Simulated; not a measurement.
Results of a calculation; reference values are marked as such.
Exchange energies: the exact (Fock) value of the Kohn-Sham orbitals and density-functional approximations, in hartree. Species: Ra+ [Rn] 7s1; Ac43+ [Kr] 4d10; Cu [Ar] 3d10 4s1; Cn [Rn] 5f14 6d10 7s2. Code: a radial shooting solver on a logarithmic mesh with Libxc functionals. Model: non-relativistic Kohn-Sham, exchange-only LDA, spin-polarised, spherical densities, point nucleus. Every spin shell is full or empty, so the densities are truly spherical. Functionals are evaluated on that one density, not self-consistently.

functional,Ra+,Ac43+,Cu,Cn
exact,-401.045,-332.914,-65.4144,-595.045
LDA,-386.28,-318.43,-61.758,-575.54
B88,-401.14,-333.06,-65.795,-595.19
RPBE,-399.98,-332.18,-65.676,-593.50
PW91,-401.07,-332.87,-65.762,-595.11
PW86,-399.21,-331.71,-65.875,-591.97
OPTX,-408.89,-338.58,-66.158,-608.45
WC,-398.51,-330.35,-65.042,-591.72
EV93,-398.71,-331.83,-65.893,-591.40
TPSS,-399.09,-331.60,-65.736,-591.95
TASK,-393.87,-326.64,-63.857,-585.45
MVS,-401.14,-332.98,-65.631,-595.05

Cost: 4 timed runs behind this took 0.22 to 0.47 s of wall time each, on one thread (processor not recorded).
